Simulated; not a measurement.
Values are calculated unless marked as measured or tabulated.
Q: All-electron atom: Bk2+ in [Rn] 5f9. Level of theory: non-relativistic Kohn-Sham, exchange-only PBE, spin-polarised, spherical densities, point nucleus; open shells are filled with parallel spins first (spin-orbit coupling, left out, can overturn this in heavy ions); relativity is left out, which matters for an element this heavy (a radial shooting solver on a logarithmic mesh with Libxc functionals). Some entries of the table are withheld. Estimate them.

orbital  occ.  eigenvalue (eV)  <r^2> (bohr^2)
1s down     1        -112143.8       0.0003244
1s up       1        -112143.8       0.0003244
2s up       1        -19666.71        0.004961
2s down     1        -19666.65        0.004960
2p up       3        -19063.05        0.003637
2p down     3        -19063.02        0.003637
3s up       1        -5047.201         0.02965
3s down     1        -5046.314         0.02965
3p up       3        -4748.358         0.02697
3p down     3        -4747.543         0.02697
3d up       5        -4189.943         0.02030
3d down     5        -4189.346         0.02029
4s up       1        -1312.642          0.1308
4s down     1        -1312.303          0.1307
4p up       3        -1172.067          0.1305
4p down     3        -1171.703          0.1305
4d up       5        -909.2460          0.1278
4d down     5        -908.8061          0.1277
4f up       7        -542.9531          0.1164
4f down     7        -542.2575          0.1163
5s up       1        -294.0102          0.5388
5s down     1        -290.9384          0.5368
5p up       3        -237.7865          0.5830
5p down     3        -234.5852          0.5806
5d up       5        -138.5416          0.7118
5d down     5        -135.1010          0.7095
6s up       1         -49.4624           2.764
6s down     1         -47.2360           2.853
6p up       3         -34.0828           3.552
6p down     3         -32.3536           3.711
5f up       7              (1)           1.491
5f down     2              (2)           1.588
6d up       0         -13.3619           8.166
6d down     0         -12.7203           8.817
7s up       0              (3)           16.67
7s down     0              (4)           17.22

A: 
(1) 5f up eigenvalue (eV): -23.8714
(2) 5f down eigenvalue (eV): -20.5455
(3) 7s up eigenvalue (eV): -12.4590
(4) 7s down eigenvalue (eV): -12.2195

Time and hardware: the run behind this took 0.27 s of wall time on one thread (processor not recorded).
